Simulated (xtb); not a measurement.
xtb input (GFN2-xTB):

```bash
xtb mol.xyz --gfn 2 --sp --chrg 1 --uhf 1
```
mol.xyz:
```
3

Pb     0.13000773     0.11681250     0.36359047
F      0.92457549     1.43740443    -1.00083118
Cl    -1.11657722    -1.32442733    -1.22393751
```

Output:

```
           -------------------------------------------------
          |                Calculation Setup                |
           -------------------------------------------------

           -------------------------------------------------
          |                 G F N 2 - x T B                 |
           -------------------------------------------------

        Reference                      10.1021/acs.jctc.8b01176
      * Hamiltonian:
        H0-scaling (s, p, d)           1.850000    2.230000    2.230000
        zeta-weighting                 0.500000
      * Dispersion:
        s8                             2.700000
        a1                             0.520000
        a2                             5.000000
        s9                             5.000000
      * Repulsion:
        kExp                           1.500000    1.000000
        rExp                           1.000000
      * Coulomb:
        alpha                          2.000000
        third order                    shell-resolved
        anisotropic                    true
        a3                             3.000000
        a5                             4.000000
        cn-shift                       1.200000
        cn-exp                         4.000000
        max-rad                        5.000000

          ...................................................
          :                      SETUP                      :
          :.................................................:
          :  # basis functions                  18          :
          :  # atomic orbitals                  17          :
          :  # shells                            7          :
          :  # electrons                        17          :
          :  max. iterations                   250          :
          :  Hamiltonian                  GFN2-xTB          :
          :  restarted?                      false          :
          :  GBSA solvation                  false          :
          :  PC potential                    false          :
          :  electronic temp.          300.0000000     K    :
          :  accuracy                    1.0000000          :
          :  -> integral cutoff          0.2500000E+02      :
          :  -> integral neglect         0.1000000E-07      :
          :  -> SCF convergence          0.1000000E-05 Eh   :
          :  -> wf. convergence          0.1000000E-03 e    :
          :  Broyden damping             0.4000000          :
          :  net charge                          1          :
          :  unpaired electrons                  1          :
          ...................................................

 iter      E             dE          RMSdq      gap      omega  full diag
   1    -11.0412795 -0.110413E+02  0.108E+01    4.39       0.0  T
   2    -10.9461992  0.950803E-01  0.959E+00    3.56       1.0  T
   3    -11.0568263 -0.110627E+00  0.705E+00    3.45       1.0  T
   4    -11.1084601 -0.516338E-01  0.300E+00    3.73       1.0  T
   5    -11.0895788  0.188813E-01  0.361E+00    3.80       1.0  T
   6    -11.0867015  0.287724E-02  0.309E+00    3.68       1.0  T
   7    -11.1102171 -0.235156E-01  0.165E+00    3.84       1.0  T
   8    -11.1023408  0.787630E-02  0.212E+00    3.81       1.0  T
   9    -11.1128874 -0.105466E-01  0.442E-01    3.88       1.0  T
  10    -11.1129208 -0.333984E-04  0.391E-01    3.87       1.0  T
  11    -11.1129356 -0.148057E-04  0.737E-02    3.88       1.0  T
  12    -11.1124006  0.535078E-03  0.492E-01    3.87       1.0  T
  13    -11.1127218 -0.321261E-03  0.319E-01    3.87       1.0  T
  14    -11.1129306 -0.208823E-03  0.678E-02    3.87       1.0  T
  15    -11.1129352 -0.457899E-05  0.347E-02    3.87       1.7  T
  16    -11.1129367 -0.147971E-05  0.184E-02    3.87       3.1  T
  17    -11.1129375 -0.781107E-06  0.820E-03    3.87       7.0  T
  18    -11.1129376 -0.152016E-06  0.299E-03    3.87      19.3  T
  19    -11.1129377 -0.127749E-07  0.132E-03    3.87      43.6  T
  20    -11.1129377 -0.351458E-08  0.305E-04    3.87     189.0  T
  21    -11.1129377 -0.123812E-10  0.667E-05    3.87     865.7  T

   *** convergence criteria satisfied after 21 iterations ***

         #    Occupation            Energy/Eh            Energy/eV
      -------------------------------------------------------------
         1        2.0000           -1.2681136             -34.5071
       ...           ...                  ...                  ...
         3        2.0000           -0.9685891             -26.3567
         4        2.0000           -0.7032651             -19.1368
         5        2.0000           -0.6932215             -18.8635
         6        2.0000           -0.6931120             -18.8605
         7        1.9675           -0.6788210             -18.4717
         8        1.8872           -0.6775575             -18.4373
         9        1.1453           -0.6739149             -18.3382 (HOMO)
        10                         -0.5317862             -14.4706 (LUMO)
        11                         -0.3851730             -10.4811
        12                         -0.3525773              -9.5941
        13                         -0.2236699              -6.0864
        14                         -0.2231038              -6.0710
       ...                                ...                  ...
        17                         -0.2110481              -5.7429
      -------------------------------------------------------------
                  HL-Gap            0.1421286 Eh            3.8675 eV
             Fermi-level           -0.6392243 Eh          -17.3942 eV

 SCC (total)                   0 d,  0 h,  0 min,  0.004 sec
 SCC setup                      ...        0 min,  0.000 sec (  1.787%)
 Dispersion                     ...        0 min,  0.000 sec (  0.528%)
 classical contributions        ...        0 min,  0.000 sec (  0.292%)
 integral evaluation            ...        0 min,  0.001 sec ( 11.652%)
 iterations                     ...        0 min,  0.003 sec ( 64.511%)
 molecular gradient             ...        0 min,  0.001 sec ( 19.078%)
 printout                       ...        0 min,  0.000 sec (  1.903%)

         :::::::::::::::::::::::::::::::::::::::::::::::::::::
         ::                     SUMMARY                     ::
         :::::::::::::::::::::::::::::::::::::::::::::::::::::
         :: total energy             -11.112136839610 Eh    ::
         :: gradient norm              0.023624216555 Eh/a0 ::
         :: HOMO-LUMO gap              3.867516972974 eV    ::
         ::.................................................::
         :: SCC energy               -11.112937631740 Eh    ::
         :: -> isotropic ES            0.175658313236 Eh    ::
         :: -> anisotropic ES          0.001015574228 Eh    ::
         :: -> anisotropic XC         -0.001382010186 Eh    ::
         :: -> dispersion             -0.001441009481 Eh    ::
         :: repulsion energy           0.000800792130 Eh    ::
         :: add. restraining           0.000000000000 Eh    ::
         :: total charge               1.000000000000 e     ::
         :::::::::::::::::::::::::::::::::::::::::::::::::::::

           -------------------------------------------------
          |                Property Printout                |
           -------------------------------------------------

    * Orbital Energies and Occupations

         #    Occupation            Energy/Eh            Energy/eV
      -------------------------------------------------------------
         1        2.0000           -1.2681136             -34.5071
         2        2.0000           -1.0887217             -29.6256
         3        2.0000           -0.9685891             -26.3567
         4        2.0000           -0.7032651             -19.1368
Note: The following floating-point exceptions are signalling: IEEE_UNDERFLOW_FLAG IEEE_DENORMAL
normal termination of xtb
         5        2.0000           -0.6932215             -18.8635
         6        2.0000           -0.6931120             -18.8605
         7        1.9675           -0.6788210             -18.4717
         8        1.8872           -0.6775575             -18.4373
         9        1.1453           -0.6739149             -18.3382 (HOMO)
        10                         -0.5317862             -14.4706 (LUMO)
        11                         -0.3851730             -10.4811
        12                         -0.3525773              -9.5941
        13                         -0.2236699              -6.0864
        14                         -0.2231038              -6.0710
        15                         -0.2214583              -6.0262
        16                         -0.2203731              -5.9967
        17                         -0.2110481              -5.7429
      -------------------------------------------------------------
                  HL-Gap            0.1421286 Eh            3.8675 eV
             Fermi-level           -0.6392243 Eh          -17.3942 eV

     #   Z          covCN         q      C6AA      α(0)
     1  82 Pb       1.590     1.145   415.513    42.750
     2   9 F        0.746    -0.267    11.955     4.084
     3  17 Cl       0.844     0.122    95.547    14.954

 Mol. C6AA /au·bohr⁶  :       1100.878054
 Mol. C8AA /au·bohr⁸  :     109680.126925
 Mol. α(0) /au        :         61.787113

Wiberg/Mayer (AO) data.
largest (>0.10) Wiberg bond orders for each atom

 ---------------------------------------------------------------------------
     #   Z sym  total        # sym  WBO       # sym  WBO       # sym  WBO
 ---------------------------------------------------------------------------
     1  82 Pb   1.467 --     3 Cl   0.769     2 F    0.698
     2   9 F    0.977 --     1 Pb   0.698     3 Cl   0.279
     3  17 Cl   1.048 --     1 Pb   0.769     2 F    0.279
 ---------------------------------------------------------------------------

Topologies differ in total number of bonds
Writing topology from bond orders to xtbtopo.mol

molecular dipole:
                 x           y           z       tot (Debye)
 q only:       -0.443      -0.778       1.009
   full:       -0.504      -0.881       1.124       3.850
molecular quadrupole (traceless):
                xx          xy          yy          xz          yz          zz
 q only:        0.253      -0.841      -1.168       2.507       3.378       0.915
  q+dip:        0.049      -0.967      -1.822       3.637       4.740       1.773
   full:        0.380      -1.838      -1.989       3.367       4.567       1.609

           -------------------------------------------------
          | TOTAL ENERGY              -11.112136839610 Eh   |
          | GRADIENT NORM               0.023624216555 Eh/α |
          | HOMO-LUMO GAP               3.867516972974 eV   |
           -------------------------------------------------

------------------------------------------------------------------------
------------------------------------------------------------------------
 total:
 SCF:
```
